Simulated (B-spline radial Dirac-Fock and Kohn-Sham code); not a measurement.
Elastic scattering of 82.5 eV electrons by neutral moscovium

Level of theory: relativistic (Dirac) partial waves in the static field of the Dirac-Fock atom with Furness-McCarthy exchange, without polarisation or absorption potentials; an atomic code on a B-spline grid. Below a few hundred eV the neglected polarisation potential matters, most of all at small angles.

Input of the calculation (task.json; shells as n, l, electrons):

```json
{"items": [{
  "Z": 115,
  "q": 0,
  "cfg": [[1, 0, 2], [2, 0, 2], [2, 1, 6], [3, 0, 2], [3, 1, 6], [3, 2, 10], [4, 0, 2], [4, 1, 6], [4, 2, 10], [4, 3, 14], [5, 0, 2], [5, 1, 6], [5, 2, 10], [5, 3, 14], [6, 0, 2], [6, 1, 6], [6, 2, 10], [7, 0, 2], [7, 1, 3]],
  "A": 290,
  "rrms": 6.1036,
  "do": "elastic",
  "energies": [[82.5, 0]],
  "theta": [0, 0.5, 1, 2, 4, 8, 12, 16, 24, 32, 45, 60, 75, 90, 105, 120, 135, 150, 165, 180]
}]}
```

Command: `python xray2_run.py task.json out`

```csv
θ (°),dσ/dΩ (Å²/sr),Sherman function
0,30.9,0.000
0.5,30.9,0.000
1,30.8,0.000
2,30.4,0.000
4,29.1,0.000
8,24.6,0.002
12,19.3,0.006
16,14.3,0.015
24,6.78,0.055
32,2.47,0.155
45,0.703,0.239
60,0.796,-0.069
75,0.126,-0.752
90,0.325,-0.157
105,0.271,-0.094
120,0.0443,-0.773
135,0.160,-0.153
150,0.0191,0.370
165,0.685,0.024
180,1.47,0.000
```

The total elastic cross section is 14.2 Å², the first transport cross section 3.74 Å² and the second, weighted with (3/2) sin²θ, 5.47 Å². The mean deflection is ⟨1 − cos θ⟩ = 0.263, and 9.6 % of the collisions scatter beyond 90°.

On this grid of angles the cross section has minima near 45°, 75°, 120°, 150°, from interference among the few low partial waves with large phase shifts.

Phase shifts modulo π (rad) for κ = −1 to −5: -1.208, -1.064, -0.939, -1.550, -1.449.
